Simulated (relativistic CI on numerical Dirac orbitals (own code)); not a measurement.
Energy levels of Rn XLVII

Calculated at this level of theory: Dirac-Coulomb-Breit CI, separate exchange-only KLI orbitals for each configuration, model QED, unscaled Slater integrals (own radial code, finite nucleus).

CI space (outside the closed core [Ar] 3d10): 4s2 4p6 4d4, 4s2 4p6 4d3 4f, 4s2 4p5 4d5, 4s 4p6 4d5, 4s 4p6 4d4 4f, 4s2 4p6 4d3 5s, 4s2 4p6 4d3 5d, 4s2 4p6 4d3 5g, 4p6 4d6, 4p5 4d7, 4s2 4p6 4d2 5s2, 4s2 4p6 4d 4f 5s2, 4s 4p6 4d2 4f 5s2, 4s2 4p6 4d 5s2 5d. Double excitations out of closed p, d and f shells are left out; levels of such configurations are missing from the list, as are those of other unlisted configurations, and high levels can miss mixing partners.

The lowest level is 4s2 4p6 4d4 3P_0, with 60 % of that term; Hund's rules for 4s2 4p6 4d4 give 5D with J = 0, of which the calculation keeps J, while another term leads.

```csv
No.,Configuration,Term,J,E (cm⁻¹),%,Lifetime (s),jj configuration (%)
1,4s2 4p6 4d4,3P,0,0,60,,4d3/2^4 (99)
2,4s2 4p6 4d4,5D,1,290172,56,1.69e-06,4d3/2^3 4d5/2 (99)
3,4s2 4p6 4d4,3F,4,343204,28,,4d3/2^3 4d5/2 (99)
4,4s2 4p6 4d4,5D,2,353666,31,2.44e-04,4d3/2^3 4d5/2 (96)
5,4s2 4p6 4d4,3F,3,366778,31,7.92e-03,4d3/2^3 4d5/2 (97)
6,4s2 4p6 4d4,5D,0,616388,67,7.11e-07,4d3/2^2 4d5/2^2 (99)
7,4s2 4p6 4d4,5D,2,618213,55,9.83e-07,4d3/2^2 4d5/2^2 (97)
8,4s2 4p6 4d4,3H,4,631878,40,1.67e-06,4d3/2^2 4d5/2^2 (99)
9,4s2 4p6 4d4,5D,3,637231,49,1.69e-06,4d3/2^2 4d5/2^2 (96)
10,4s2 4p6 4d4,3H,5,656453,66,3.37e-06,4d3/2^2 4d5/2^2 (100)
11,4s2 4p6 4d4,1I,6,671414,54,7.09e-03,4d3/2^2 4d5/2^2 (100)
12,4s2 4p6 4d4,3D,1,673286,43,1.75e-06,4d3/2^2 4d5/2^2 (98)
13,4s2 4p6 4d4,3F,3,686671,45,2.55e-06,4d3/2^2 4d5/2^2 (98)
14,4s2 4p6 4d4,3G,4,691783,53,8.28e-06,4d3/2^2 4d5/2^2 (99)
15,4s2 4p6 4d4,3F,2,697165,33,5.51e-06,4d3/2^2 4d5/2^2 (98)
16,4s2 4p6 4d4,3F,2,748800,52,1.39e-06,4d3/2^2 4d5/2^2 (98)
17,4s2 4p6 4d4,3F,4,769259,65,5.08e-06,4d3/2^2 4d5/2^2 (98)
18,4s2 4p6 4d4,1D,2,819781,46,2.20e-05,4d3/2^2 4d5/2^2 (96)
19,4s2 4p6 4d4,3P,0,886635,52,4.22e-06,4d3/2^2 4d5/2^2 (90)
20,4s2 4p6 4d4,5D,4,959537,40,7.97e-07,4d3/2 4d5/2^3 (97)
21,4s2 4p6 4d4,3F,3,963632,41,7.13e-07,4d3/2 4d5/2^3 (98)
22,4s2 4p6 4d4,3D,1,983738,47,5.77e-07,4d3/2 4d5/2^3 (98)
23,4s2 4p6 4d4,3G,5,992319,66,1.43e-06,4d3/2 4d5/2^3 (100)
24,4s2 4p6 4d4,3H,6,997040,54,1.71e-06,4d3/2 4d5/2^3 (100)
25,4s2 4p6 4d4,3F,2,1023449,46,9.03e-07,4d3/2 4d5/2^3 (97)
26,4s2 4p6 4d4,3D,3,1031943,37,1.21e-06,4d3/2 4d5/2^3 (99)
27,4s2 4p6 4d4,1S,0,1060288,72,1.56e-06,4d3/2 4d5/2^3 (88)
28,4s2 4p6 4d4,3P,1,1090376,88,1.01e-06,4d3/2 4d5/2^3 (99)
29,4s2 4p6 4d4,3F,3,1091746,64,1.42e-06,4d3/2 4d5/2^3 (100)
30,4s2 4p6 4d4,1G,4,1096800,64,1.27e-06,4d3/2 4d5/2^3 (98)
31,4s2 4p6 4d4,1D,2,1109572,58,1.40e-06,4d3/2 4d5/2^3 (93)
32,4s2 4p6 4d4,3F,4,1328015,46,5.65e-07,4d5/2^4 (99)
33,4s2 4p6 4d4,1D,2,1367090,32,5.50e-07,4d5/2^4 (97)
34,4s2 4p6 4d4,3P,0,1468197,55,4.53e-07,4d5/2^4 (95)
35,4p5 4d5(4P),5D°,4,1957361,30,9.41e-11,4p3/2^3 4d5/2 (93)
36,4p5 4d5(2D),3P°,2,1987131,24,8.98e-11,4p3/2^3 4d5/2 (95)
37,4p5 4d5(2D),3D°,3,2035007,29,9.66e-11,4p3/2^3 4d5/2 (93)
38,4p5 4d5(2F),3D°,1,2081026,29,3.70e-12,4p3/2^3 4d5/2 (69)
39,4p5 4d5(6S),7P°,4,2226272,38,9.10e-11,4p3/2^3 4d3/2^3 4d5/2^2 (88)
40,4d3(2D) 4f,3H°,4,2255163,37,6.60e-10,4d3/2^3 4f5/2 (92)
41,4s2 4p5 4d5,5P°,3,2262236,22,6.65e-11,4p3/2^3 4d3/2^3 4d5/2^2 (93)
42,4p5 4d5(6S),5P°,2,2266353,18,3.35e-11,4p3/2^3 4d3/2^3 4d5/2^2 (81)
43,4p5 4d5(4D),5F°,5,2269770,34,7.68e-11,4p3/2^3 4d3/2^3 4d5/2^2 (96)
44,4d3(2D) 4f,3F°,2,2275842,32,1.07e-10,4d3/2^3 4f5/2 (87)
45,4p5 4d5(2G),3H°,6,2277547,36,1.15e-10,4p3/2^3 4d3/2^3 4d5/2^2 (96)
46,4p5 4d5(4P),5D°,3,2283287,26,3.73e-11,4p3/2^3 4d3/2^3 4d5/2^2 (87)
47,4p5 4d5(4D),5P°,1,2284300,36,9.74e-11,4p3/2^3 4d3/2^3 4d5/2^2 (95)
48,4p5 4d5(2F),3F°,4,2293969,40,6.78e-11,4p3/2^3 4d3/2^3 4d5/2^2 (91)
49,4p5 4d5(2S),3P°,2,2296698,25,5.74e-11,4p3/2^3 4d3/2^3 4d5/2^2 (83)
50,4p5 4d5(2H),3I°,7,2306337,44,1.98e-10,4p3/2^3 4d3/2^3 4d5/2^2 (97)
51,4p5 4d5(2D),3F°,4,2316595,23,4.30e-11,4p3/2^3 4d3/2^3 4d5/2^2 (87)
52,4d3(2D) 4f,3G°,3,2316894,32,1.01e-10,4d3/2^3 4f5/2 (84)
53,4p5 4d5(2F),3G°,5,2317637,28,3.46e-11,4p3/2^3 4d3/2^3 4d5/2^2 (73)
54,4p5 4d5(2F),3F°,3,2336431,30,5.77e-11,4p3/2^3 4d3/2^3 4d5/2^2 (88)
55,4p5 4d5(2G),3H°,6,2354793,44,1.99e-10,4p3/2^3 4d3/2^3 4d5/2^2 (97)
56,4p5 4d5(2G),3G°,4,2355390,25,1.89e-10,4p3/2^3 4d3/2^3 4d5/2^2 (97)
57,4p5 4d5(2G),3G°,5,2355630,31,9.43e-11,4p3/2^3 4d3/2^3 4d5/2^2 (93)
58,4p5 4d5(4P),3D°,2,2366313,24,6.49e-11,4p3/2^3 4d3/2^3 4d5/2^2 (93)
59,4p5 4d5(4F),5D°,0,2369840,41,3.44e-12,4p3/2^3 4d3/2^3 4d5/2^2 (72)
60,4p5 4d5(2F),3D°,1,2372712,34,1.32e-11,4p3/2^3 4d3/2^3 4d5/2^2 (86)
61,4p5 4d5(2G),3F°,2,2388167,28,2.01e-11,4p3/2^3 4d3/2^3 4d5/2^2 (86)
62,4p5 4d5(4F),5D°,3,2397187,14,1.94e-11,4p3/2^3 4d3/2^3 4d5/2^2 (75)
63,4p5 4d5(4F),5F°,1,2399699,18,3.88e-12,4p3/2^3 4d3/2^3 4d5/2^2 (71)
64,4p5 4d5(2D),3D°,2,2417929,26,6.88e-12,4p3/2^3 4d3/2^3 4d5/2^2 (66)
65,4p5 4d5(2F),3F°,4,2424528,23,2.15e-11,4p3/2^3 4d3/2^3 4d5/2^2 (60)
66,4p5 4d5(2F),3G°,5,2432119,33,7.19e-11,4p3/2^3 4d3/2^3 4d5/2^2 (66)
67,4p5 4d5(2D),3D°,2,2438452,17,6.95e-12,4p3/2^3 4d3/2^3 4d5/2^2 (47)
68,4p5 4d5(2H),3G°,4,2439042,17,4.37e-12,4p3/2^3 4d3/2^3 4d5/2^2 (63)
69,4s2 4p5 4d5,3G°,3,2444578,12,4.60e-12,4p3/2^3 4d3/2^3 4d5/2^2 (41)
70,4d3(2D) 4f,3H°,5,2444739,15,5.07e-12,4p3/2^3 4d3/2^3 4d5/2^2 (40)
```

Energies count from the lowest computed level; ° marks odd parity; lifetimes are radiative, by E1, M1, E2, M2, E3 decay to levels of this space only; some are left blank where a channel outside the calculation adds to the decay or the decay crosses a small, uncertain gap. Percentages are summed over parent terms; the parents shown are those of the largest component, closed shells are left out there. Filled j subshells are mostly left out of the jj labels.

The mean weight of the leading LS term, summed over parents, in these 70 levels is 39 %, and that of the leading jj configuration (from the same eigenvectors) 89 %, so jj coupling describes them better and the LS labels are nominal.

At this charge energies of transitions that change n are usually good to better than 1 %, and those within a shell (Δn = 0) to a few per cent.

LS names give the leading component of a level, which can be under half, so a name can repeat, a term be missing and a line seem to break the LS rules.

Time and hardware: the calculation behind this needed 1.3 s of wall time on one thread of Arm Neoverse V2. The host was shared with other jobs.
